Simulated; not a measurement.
The carbon ion C4+, 2 electrons, occupied as [He]. Method: scalar-relativistic Kohn-Sham, LB94 model potential, spin-polarised, spherical densities, finite nucleus; Fermi nuclear charge, rms radius 2.4702 fm; computed with a radial shooting solver on a logarithmic mesh with Libxc functionals.

Normalised radial functions P(r) = r R(r), r in bohr:

r,1s,2s
0.01501,0.3810,0.1235
0.01833,0.4561,0.1478
0.02221,0.5399,0.1748
0.02691,0.6359,0.2057
0.03287,0.7494,0.2421
0.03983,0.8711,0.2808
0.04826,1.0037,0.3226
0.05895,1.1504,0.3679
0.07142,1.2947,0.4110
0.08724,1.4405,0.4519
0.1057,1.5662,0.4825
0.1281,1.6657,0.4985
0.1564,1.7266,0.4915
0.1895,1.7298,0.4532
0.2297,1.6680,0.3753
0.2805,1.5293,0.2445
0.3399,1.3296,0.0687
0.4151,1.0700,-0.1610
0.503,0.7993,-0.4093
0.6095,0.5409,-0.6549
0.7444,0.3169,-0.8643
0.902,0.1635,-0.9774
1.102,0.0679,-0.9717
1.335,0.0234,-0.8471
1.617,0.0062,-0.6409
1.976,0.0011,-0.4033
2.394,0.0001,-0.2128
2.9,0.0000,-0.0894
3.543,0.0000,-0.0271

1s: eigenvalue -382.13 eV, 0 radial nodes, <r> = 0.268 bohr, 90 % of the charge inside 0.480 bohr. 2s (empty): eigenvalue -85.354 eV, 1 radial node at r = 0.362 bohr, <r> = 1.15 bohr, 90 % of the charge inside 1.76 bohr.

The run behind this needed 0.53 s (wall time) on one thread (processor not recorded).
